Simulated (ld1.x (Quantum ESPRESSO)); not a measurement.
## How hard is this Ge TM potential?

- Element: germanium
- Generator: ld1.x (Quantum ESPRESSO) 7.5
- Type: norm-conserving Troullier–Martins (Kleinman–Bylander form)
- Functional: PBEsol
- Relativity: scalar-relativistic
- Frozen core: [Ar]
- Valence charge: 14
- Reference configuration: 3d10 4s1 4p3
- Partial waves: 4s (bound): rc 1.30 bohr; 4p (bound): rc 1.75 bohr; 3d (bound): rc 1.35 bohr
- Local potential: the d channel
- Core correction: Bessel-smoothed model core, default radius (core density twice the valence density)

The pseudo-atom Hamiltonian at the reference potential is diagonalised in spherical Bessel functions j_l(qr) that vanish at 20 bohr, with q² up to the cutoff. All-electron valence levels (Ry): 4s -0.9334, 4p -0.3372, 3d -2.2823.

Q: How do the lowest levels (Ry) of each channel move with the cutoff, and are there ghosts?

A:

```
cutoff (Ry)      s #1     s #2     p #1     p #2     d #1    d #2    f #1    f #2  Σ f·Δε (mRy)
          8   -0.8861  -0.0293  -0.3339   0.0248   0.0533  0.1242  0.1099  0.2340       23413.5
         25   -3.9070  -0.8205  -0.3372   0.0247   0.0507  0.1152  0.1099  0.2340       23443.3
         50  -13.6381  -0.9304  -2.3442  -0.3372  -0.3903  0.0595  0.1099  0.2340       18922.7
        100  -15.7535  -0.9328  -5.6928  -0.3372  -2.1475  0.0562  0.1099  0.2340        1348.8
        180  -15.8004  -0.9333  -5.8661  -0.3372  -2.2817  0.0561  0.1099  0.2340           6.4
        400  -15.8058  -0.9334  -5.8679  -0.3372  -2.2823  0.0561  0.1099  0.2340           0.0
```

Result: ghost states, extra bound levels that the all-electron valence spectrum of the same l lacks: s at -215.0 eV, p at -79.8 eV (a true bound ghost makes a file unfit for plane-wave use); 10 mRy is reached at 160 Ry and 1 mRy at 300 Ry.

1 of 7 tests not solved or not reliable.

Cost: the run behind this took 2.5 s of wall time on one thread (processor not recorded).
